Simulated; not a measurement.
All-electron atom: Po+ in [Hg] 6p3. All-electron calculation, scalar-relativistic Kohn-Sham, SCAN, spin-polarised, spherical densities, finite nucleus; open shells are filled with parallel spins first (spin-orbit coupling, left out, can overturn this in heavy ions); meta-GGA in the generalised Kohn-Sham scheme; Fermi nuclear charge, rms radius 5.5628 fm. Program: a radial shooting solver on a logarithmic mesh with Libxc functionals.

Local quantities along the radius. ELF = 1/(1 + alpha^2) is the electron localisation function; alpha = (tau - tau_W)/tau_unif compares the Pauli kinetic energy density with that of the uniform gas (summed over spins); r v_xc is r times the local exchange-correlation potential of spin up (hartree bohr, multiplicative part alone). tau is taken from the large components.

r (bohr),ELF,alpha,r v_xc
0.001735,0.999,0.02794,-0.2205
0.002004,0.999,0.03040,-0.2412
0.002333,0.999,0.03369,-0.2653
0.002716,0.999,0.03794,-0.2917
0.003162,0.998,0.04350,-0.3205
0.003681,0.997,0.05091,-0.3516
0.004285,0.996,0.06096,-0.3848
0.004989,0.994,0.07492,-0.4199
0.005808,0.991,0.09478,-0.4569
0.006761,0.985,0.1238,-0.4959
0.007871,0.973,0.1673,-0.5379
0.009163,0.948,0.2341,-0.5865
0.01067,0.897,0.3380,-0.6507
0.01242,0.801,0.4987,-0.7389
0.01446,0.650,0.7340,-0.4828
0.01683,0.482,1.036,-0.5347
0.01959,0.367,1.314,-0.7230
0.02263,0.334,1.413,-0.6817
0.02634,0.381,1.273,-0.6254
0.03067,0.499,1.002,-0.6824
0.0357,0.634,0.7596,-1.054
0.04156,0.722,0.6201,-1.049
0.04838,0.741,0.5911,-1.128
0.05633,0.681,0.6847,-1.155
0.06557,0.536,0.9311,-0.7977
0.07634,0.388,1.256,-1.187
0.08887,0.354,1.351,-1.098
0.1035,0.459,1.085,-1.006
0.1204,0.624,0.7763,-1.549
0.1402,0.710,0.6385,-1.564
0.1632,0.670,0.7018,-1.541
0.19,0.476,1.050,-1.178
0.2212,0.301,1.524,-1.285
0.2555,0.340,1.392,-1.404
0.2974,0.552,0.9010,-1.587
0.3463,0.701,0.6532,-1.862
0.4031,0.707,0.6440,-1.875
0.4693,0.586,0.8411,-0.9092
0.5463,0.390,1.250,-1.732
0.636,0.317,1.467,-1.425
0.7404,0.439,1.130,-1.088
0.8619,0.626,0.7724,-1.653
1.003,0.669,0.7030,-1.514
1.168,0.583,0.8463,-1.087
1.36,0.452,1.101,-1.481
1.583,0.386,1.262,-1.211
1.843,0.413,1.191,-0.8831
2.146,0.583,0.8459,-1.371
2.498,0.696,0.6604,-1.146
2.885,0.737,0.5975,-1.148
3.358,0.692,0.6665,-1.087
3.91,0.520,0.9600,-0.6801
4.551,0.293,1.555,0.04976
5.299,0.091,3.154,-0.09710
6.168,0.017,7.589,-0.1746
7.181,0.002,22.40,-0.1125
8.36,0.000,83.65,-0.05147

On this mesh the ELF has minima near r = 0.023, 0.089, 0.22, 0.64, 1.6 bohr, which separate the shells, and maxima near 0.048 (0.74), 0.14 (0.71), 0.40 (0.71), 1.0 (0.67), 2.9 (0.74).

The calculation behind this took 0.5 s of wall time on one thread (processor not recorded).
